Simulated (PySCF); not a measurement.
## Basis-set dependence of population analyses: `F/C=C\[SiH2]O[SiH3]`

C2H7FOSi2.
Atom-mapped SMILES: `[F:1]/[CH:2]=[CH:3]\[SiH2:4][O:5][SiH3:6]` (hydrogens: H7 on C2; H8 on C3; H9, H10 on Si4; H11, H12, H13 on Si6)

PBE0 throughout (PySCF), one geometry, spherical d and f functions. Geometry: PBE0-D3(BJ)/def2-SVP, one conformer, isolated molecule. The first 7 of 10 kinds of atom are listed.

Mulliken charges (e):

```csv
basis,functions,F1,C2,C3,Si4,O5,Si6,H7
STO-3G,45,-0.076,+0.012,-0.308,+0.746,-0.538,+0.662,+0.079
6-31G,76,-0.300,+0.190,-0.554,+1.011,-0.973,+0.863,+0.187
pcSseg-0,76,-0.341,+0.212,-0.874,+1.196,-1.042,+0.828,+0.246
6-31G*,106,-0.281,+0.189,-0.462,+0.704,-0.683,+0.596,+0.177
cc-pVDZ,127,-0.161,+0.196,-0.274,+0.554,-0.520,+0.447,+0.042
def2-SVP,127,-0.200,+0.219,-0.367,+0.707,-0.593,+0.586,+0.053
aug-cc-pVDZ,209,-0.444,+0.857,+0.245,+0.059,-1.075,-0.211,-0.299
"6-311+G(2d,p)",220,-0.251,-0.015,-0.278,+0.897,-0.962,+0.690,+0.141
def2-TZVP,240,-0.177,+0.090,-0.325,+0.414,-0.402,+0.285,+0.126
cc-pVTZ,286,-0.157,+0.096,-0.311,+0.384,-0.340,+0.272,+0.119
IGLO-III,298,-0.236,+0.152,-0.358,+0.937,-0.654,+0.861,+0.101
pcSseg-2,328,-0.249,+0.262,-0.394,+0.889,-0.738,+0.788,+0.059
```

IAO charges (e):

```csv
basis,functions,F1,C2,C3,Si4,O5,Si6,H7
STO-3G,45,-0.093,+0.022,-0.468,+0.890,-0.708,+0.775,+0.122
6-31G,76,-0.248,+0.140,-0.491,+0.865,-0.803,+0.700,+0.162
pcSseg-0,76,-0.237,+0.150,-0.510,+0.879,-0.803,+0.697,+0.155
6-31G*,106,-0.254,+0.181,-0.526,+0.990,-0.860,+0.838,+0.149
cc-pVDZ,127,-0.254,+0.177,-0.524,+0.979,-0.857,+0.829,+0.151
def2-SVP,127,-0.255,+0.181,-0.523,+0.994,-0.855,+0.847,+0.148
aug-cc-pVDZ,209,-0.268,+0.176,-0.526,+0.983,-0.866,+0.829,+0.158
"6-311+G(2d,p)",220,-0.268,+0.177,-0.536,+1.017,-0.884,+0.865,+0.159
def2-TZVP,240,-0.267,+0.183,-0.541,+1.029,-0.889,+0.876,+0.157
cc-pVTZ,286,-0.265,+0.182,-0.538,+1.015,-0.881,+0.861,+0.157
IGLO-III,298,-0.269,+0.179,-0.539,+1.026,-0.887,+0.873,+0.158
pcSseg-2,328,-0.268,+0.182,-0.540,+1.027,-0.887,+0.875,+0.158
```

Hirshfeld charges (e):

```
        basis  functions      F1      C2      C3     Si4      O5     Si6      H7
       STO-3G         45  -0.032  +0.030  -0.171  +0.478  -0.336  +0.443  +0.024
        6-31G         76  -0.080  +0.055  -0.174  +0.401  -0.364  +0.394  +0.065
     pcSseg-0         76  -0.074  +0.053  -0.179  +0.421  -0.341  +0.411  +0.062
       6-31G*        106  -0.066  +0.059  -0.175  +0.376  -0.314  +0.375  +0.063
      cc-pVDZ        127  -0.059  +0.052  -0.180  +0.388  -0.296  +0.379  +0.060
     def2-SVP        127  -0.066  +0.056  -0.180  +0.394  -0.294  +0.386  +0.060
  aug-cc-pVDZ        209  -0.075  +0.051  -0.185  +0.406  -0.325  +0.389  +0.064
6-311+G(2d,p)        220  -0.078  +0.053  -0.183  +0.404  -0.323  +0.392  +0.065
    def2-TZVP        240  -0.073  +0.054  -0.182  +0.396  -0.312  +0.384  +0.065
      cc-pVTZ        286  -0.069  +0.054  -0.182  +0.394  -0.307  +0.381  +0.063
     IGLO-III        298  -0.077  +0.051  -0.182  +0.397  -0.309  +0.379  +0.064
     pcSseg-2        328  -0.075  +0.054  -0.183  +0.403  -0.319  +0.390  +0.065
```

**Question.** Which scheme is steadiest as the basis changes?

**Answer.** Largest range over the bases for any column: Hirshfeld 0.10 e, IAO 0.18 e, Mulliken 1.14 e. Hirshfeld charges move least and Mulliken charges most, counted in e. Without the minimal STO-3G basis the ranges are Hirshfeld 0.07, IAO 0.18, Mulliken 1.14 e.

**Question.** How much do the charges still move between the two largest bases, IGLO-III and pcSseg-2?

**Answer.** At most, over all atoms: Mulliken 0.110 e, IAO 0.003 e, Hirshfeld 0.011 e.

**Question.** What do the same runs give for the total energy, the frontier levels and the dipole moment?

**Answer.** 
| basis | energy (Eh) | HOMO (eV) | LUMO (eV) | μ (D) |
| --- | --- | --- | --- | --- |
| STO-3G | -823.8399 | -3.94 | 3.74 | 0.58 |
| 6-31G | -833.8001 | -7.67 | -0.21 | 1.91 |
| pcSseg-0 | -832.7113 | -7.89 | -0.39 | 1.82 |
| 6-31G* | -833.9504 | -7.53 | -0.12 | 1.60 |
| cc-pVDZ | -833.9951 | -7.64 | -0.29 | 1.52 |
| def2-SVP | -833.6223 | -7.74 | -0.38 | 1.55 |
| aug-cc-pVDZ | -834.0174 | -7.82 | -0.62 | 1.46 |
| 6-311+G(2d,p) | -834.1011 | -7.85 | -0.65 | 1.52 |
| def2-TZVP | -834.1340 | -7.82 | -0.57 | 1.51 |
| cc-pVTZ | -834.1224 | -7.78 | -0.50 | 1.50 |
| IGLO-III | -834.1366 | -7.83 | -0.60 | 1.50 |
| pcSseg-2 | -834.1456 | -7.86 | -0.62 | 1.54 |

The dipole is fixed by the density alone, so its range of 1.33 D shows that the density itself changes with the basis, not only its division among atoms.

Cost: 12 timed runs behind this (inputs of 13 atoms) took 4.2 to 49 s of wall time each (median 17 s), on one thread of Arm Neoverse V1. For example: PBE0/STO-3G NMR shielding, 4.2 s; PBE0/6-31G NMR shielding, 7.7 s; PBE0/def2-SVP NMR shielding, 10 s; PBE0/aug-cc-pVDZ NMR shielding, 24 s; PBE0/IGLO-III NMR shielding, 37 s; PBE0/pcSseg-2 NMR shielding, 49 s. The times give a sense of scale, and aren't a controlled comparison. The hosts were shared with other jobs, which can slow a run.
